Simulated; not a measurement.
Task: Charge is removed step by step from the 3s down level of the calcium ion Ca3+, starting from [Ne] 3s(up 1, down 1) 3p5. All-electron calculation, scalar-relativistic Kohn-Sham, PBE, spin-polarised, spherical densities, point nucleus; open shells are filled with parallel spins first. Program: a radial shooting solver on a logarithmic mesh with Libxc functionals. At the starting occupation the eigenvalue is -78.572 eV. Estimate the energy to remove one whole electron from this level, the eigenvalue at the end, and how far E(n) bends from a straight line.

Result: Delta-SCF 87.248 eV; final eigenvalue -96.008 eV; the deviation from the straight line is -2.180 eV at 0.5 electron removed, the largest on the grid computed. Slater's transition state (half an electron removed) gives 87.237 eV. Integrating minus the eigenvalue over the occupation (Janak's theorem) gives 87.255 eV. In this scalar-relativistic scheme the density is built from large components alone, so the theorem holds only approximately. The mean slope of the eigenvalue, de/dn, is 17.4 eV per electron.

Timing: 11 timed runs behind this took 0.15 to 0.16 s of wall time each (median 0.15 s), on one thread of Arm Neoverse N1. The hosts were shared with other jobs, which can slow a run.
